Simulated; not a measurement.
Consider the redistribution: `C=[CH][GeH2][SiH3]` + `[OH][SnH2][SH]` → `C=[CH][GeH2][OH]` + `[SiH3][SnH2][SH]`.

Gas-phase electronic energies from the program, PBE0-D4/def2-TZVP geometries. CCSD(T)/CBS adds triple-zeta CCSD(T) − MP2 to the extrapolated MP2 energy (def2 sets, frozen cores). Functionals use def2-TZVPP. Elements past krypton have def2 core potentials. For Ge, Sn outer-core shells are correlated without core-valence functions, which leaves a few kJ/mol of doubt a bond. Scalar relativity is left out up to krypton. One conformer a species, not always the lowest.

```tsv
level	ΔE (kJ/mol)
B2PLYP	-13.9
CCSD/def2-TZVPP	-17.8
```

What does CCSD(T)/CBS give? (An estimate is asked.)

Computed: -11.7 kJ/mol. The listed levels differ from it by -2.2, -6.1 kJ/mol.

Largest T1 diagnostic among the species: 0.013.

From PBE to PBE0 (25 % exact exchange), in def2-TZVPP and without D4, ΔE moves by −5.6 kJ/mol. In def2-TZVPP, CCSD(T) changes the Hartree–Fock value by +8.6 kJ/mol (the triples alone add +1.9 kJ/mol) and MP2 changes it by +7.3 kJ/mol.

CCSD(T)/CBS has its own doubt, a few kJ/mol and more with outer-core shells, so smaller differences from it don't rank the levels.

Wall-clock times of runs on species here (7 to 12 atoms): PBE0-D4/def2-TZVPP single point (4 runs), 2 to 6 s each on 2 to 4 threads; PBE0-D4/def2-TZVP vibrational analysis (2 runs), 62 s to 5.4 min each on 2 threads. They ran on various AMD EPYC, Arm Neoverse and Intel Xeon processors. The hosts were shared with other jobs. The program was a development build.
